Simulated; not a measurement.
Consider the ligand exchange at a Ge–N bond: `CC[N]([GeH3])[SiH2]Cl` + `O=C[SeH]` → `O=C[Se][GeH3]` + `CCN[SiH2]Cl`.

Isolated molecules relaxed with PBE0-D4/def2-TZVP; ΔE leaves out vibrations. CCSD(T)/CBS is the MP2 limit (def2-TZVPP, def2-QZVPP) plus CCSD(T) − MP2 in def2-TZVPP, frozen cores. DFT in def2-TZVPP. B3LYP here is the variant with VWN-RPA as its local correlation; programs differ in this. For Ge, Se outer-core shells are correlated without core-valence functions, which leaves a few kJ/mol of doubt a bond. Scalar relativity is left out up to krypton. One conformer a species, not always the lowest.

`CC[N]([GeH3])[SiH2]Cl`:

```xyz
16

C     1.751    0.132    0.857
C     0.742   -0.874    0.332
N    -0.465   -0.271   -0.237
Ge   -1.685    0.442    0.958
Si   -0.566   -0.027   -1.916
Cl    0.518    1.603   -2.603
H     2.629   -0.381    1.257
H     1.326    0.740    1.660
H     2.076    0.807    0.063
H     1.215   -1.495   -0.438
H     0.452   -1.562    1.136
H    -2.971    0.730    0.175
H    -1.162    1.735    1.611
H    -1.900   -0.624    2.047
H    -1.974    0.237   -2.283
H     0.014   -1.194   -2.621
```

`O=C[SeH]`:

```xyz
5

O    -1.257   -1.148   -0.515
C    -0.379   -0.358   -0.380
Se    0.215    0.266    1.344
H     0.179    0.094   -1.219
H     1.241    1.146    0.770
```

`O=C[Se][GeH3]`:

Cartesian coordinates in Å:
```
O 1.019 1.036 1.197
C -0.101 0.837 1.563
Se -1.417 -0.176 0.599
Ge 0.056 -0.649 -1.198
H -0.505 1.223 2.515
H 1.250 -1.446 -0.668
H 0.487 0.667 -1.849
H -0.790 -1.492 -2.160
```

`CCN[SiH2]Cl`:

Z-matrix (Å, degrees):
```
C
C 1 1.519
H 1 1.092 2 110.9
H 1 1.094 2 110.8 3 -119.8
H 1 1.093 2 110.8 3 120.6
N 2 1.453 1 113.9 3 59.8
H 2 1.095 1 109.7 3 -61.0
H 2 1.096 1 109.9 3 -177.3
Si 6 1.696 2 124.5 1 -95.7
H 6 1.009 2 113.5 1 61.1
Cl 9 2.077 6 115.2 2 70.6
H 9 1.479 6 108.2 2 -170.8
H 9 1.480 6 108.8 2 -46.7
```

```tsv
level	ΔE (kcal/mol)
PBE-D4	-15.4
PBE0-D4	-15.5
B3LYP-D4	-14.4
ωB97X-V	-14.1
PBE	-16.7
HF/def2-TZVPP	-15.9
HF/def2-QZVPP	-15.7
CCSD/CBS(def2)	-14.0
```

Q: What does CCSD(T)/CBS give? (Best estimate.)

A: The calculation gave: -13.7 kcal/mol. The listed levels differ from it by -1.7, -1.8, -0.7, -0.4, -3.0, -2.2, -2.0, -0.3 kcal/mol.

Largest T1 diagnostic among the species: 0.015.

In def2-TZVPP, CCSD(T) changes the Hartree–Fock value by +3.2 kcal/mol (the triples alone add +0.3 kcal/mol) and MP2 changes it by +2.9 kcal/mol. The D4 term adds +2.0 kcal/mol with B3LYP and +1.2 kcal/mol with PBE0; it sums over pairs of atoms, weighted by their polarisabilities, and B3LYP, whose exchange is more repulsive, gets the larger term.

CCSD(T)/CBS has its own doubt, a few kJ/mol and more with outer-core shells, so smaller differences from it don't rank the levels.

Wall-clock times of runs on species here (5 to 16 atoms): PBE-D4/def2-TZVPP single point (4 runs), 1.8 to 2.8 s each on 2 to 4 threads, plus one NVIDIA H100 GPU for one of the runs; B3LYP-D4/def2-TZVPP single point (4 runs), 2.1 to 5 s each on 2 to 4 threads, plus one NVIDIA H100 GPU for one of the runs; PBE0-D4/def2-TZVP relaxation (4 runs), 23 to 38 s each on 2 to 4 threads, plus one NVIDIA H100 GPU for one of the runs; PBE0-D4/def2-TZVP vibrational analysis (3 runs), 69 s to 3 min each on 2 to 4 threads, plus one NVIDIA H100 GPU for one of the runs. They ran on various Arm Neoverse and Intel Xeon processors (where recorded). Some hosts and some GPUs were shared with other jobs. The program was a development build.
